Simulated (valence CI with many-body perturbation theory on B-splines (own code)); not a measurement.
**Pa²⁵⁺: one-electron terms**

Calculated by relativistic CI+MBPT: six valence electrons over a frozen Dirac-Fock core [Kr] 4d10 4f14, a basis of 9 s, 9 p, 8 d, 6 f, 3 g, 1 h functions for each j, with the one-electron correlation potential Σ1 (screened to all orders), the two-electron term Σ2, the three-electron term Σ3, Breit, model QED; selected single and double excitations, second order for the rest, scaled by the run's own slope (own B-spline code, finite nucleus).

No measured spectrum was set against this ion. As an estimate, levels hold to about 250 cm⁻¹ or 0.2 % of their energy and the worst to 1 %, as in measured heavy ions of charge 2 to 7; those with d or f electrons hold less well. Among the levels kept, up to 280 cm⁻¹ of a level comes from second order outside the variational space, and about a tenth of that is noise between levels of different J, which matters for small intervals. The list stops below the first excitations out of the core.

These are the spectroscopic orbitals of the CI (the correlating ones are not listed), shaped by the core and the other valence electrons. h is the expectation value of the core's Dirac-Fock operator, without the valence repulsion; Σ1 is computed up to l = 3 at one energy for each symmetry, that of its lowest orbital but kept below the first core excitation, so for empty shells it is not the orbital's own correlation shift; Breit and QED include the response of the core.

| Orbital | h (hartree) | Σ1 (cm⁻¹) | Breit (cm⁻¹) | QED (cm⁻¹) | ⟨r⟩ (bohr) |
| --- | --- | --- | --- | --- | --- |
| 5s1/2 | -37.964 | -24182 | 7039 | 5818 | 0.6470 |
| 6s1/2 | -22.761 | -7696 | 3018 | 2495 | 1.095 |
| 7s1/2 | -15.219 | -3558 | 1540 | 1294 | 1.662 |
| 8s1/2 | -10.908 | -1991 | 911 | 766 | 2.340 |
| 5p1/2 | -35.52 | -23657 | 10667 | 604 | 0.6642 |
| 6p1/2 | -21.545 | -7566 | 4563 | 257 | 1.134 |
| 7p1/2 | -14.537 | -3594 | 2380 | 137 | 1.716 |
| 8p1/2 | -10.486 | -2041 | 1428 | 82.2 | 2.411 |
| 5p3/2 | -33.005 | -18385 | 5252 | 885 | 0.7197 |
| 6p3/2 | -20.367 | -6326 | 2340 | 394 | 1.204 |
| 7p3/2 | -13.883 | -3102 | 1432 | 214 | 1.801 |
| 8p3/2 | -10.085 | -1792 | 870 | 130 | 2.511 |
| 5d3/2 | -29.165 | -15141 | 3673 | -228 | 0.7602 |
| 6d3/2 | -18.416 | -5583 | 1691 | -104 | 1.283 |
| 7d3/2 | -12.766 | -2899 | 956 | -58.4 | 1.911 |
| 5d5/2 | -28.69 | -14108 | 2317 | -23.2 | 0.7757 |
| 6d5/2 | -18.184 | -5300 | 1070 | -10.2 | 1.302 |
| 7d5/2 | -12.633 | -2768 | 621 | -5.6 | 1.933 |
| 5f5/2 | -23.998 | -10443 | 832 | -172 | 0.8488 |
| 6f5/2 | -15.827 | -4562 | 451 | -89.1 | 1.419 |
| 5f7/2 | -23.879 | -10138 | 271 | -103 | 0.8547 |
| 6f7/2 | -15.766 | -4438 | 142 | -54.0 | 1.426 |
| 5g7/2 | -19.7 |  | 102 | -17.4 | 0.9329 |
| 5g9/2 | -19.694 |  | -55.5 | -5.6 | 0.9336 |

Among the shells of the start configuration 5s2 5p4, Σ1 is largest in size for 5s1/2, where it is 0.29 % of h.

Lowest root of each symmetry, sizes in configuration state functions:

```
J  Parity  Roots  Reference  Variational  Second order  Change by selected CI (cm⁻¹)  Change by second order (cm⁻¹)
0    even      2         24        13298        600741                        -15480                            -36
1    even      1         46        18867       1202915                        -14014                            -68
2    even      2         65        30055       2019989                        -14128                            -61
0     odd      2         25        26415        710514                        -21606                            -37
1     odd      4         66        59865       2849539                        -22206                            -91
2     odd      4         81        56315       4539226                        -21708                           -195
3     odd      3         72        54214       4228479                        -23020                           -181
4     odd      2         50        52485       4277044                        -22939                           -154
```

The calculation behind this took 7.3 min on one thread of Intel Xeon at 2.3 GHz. The host was shared with other jobs.
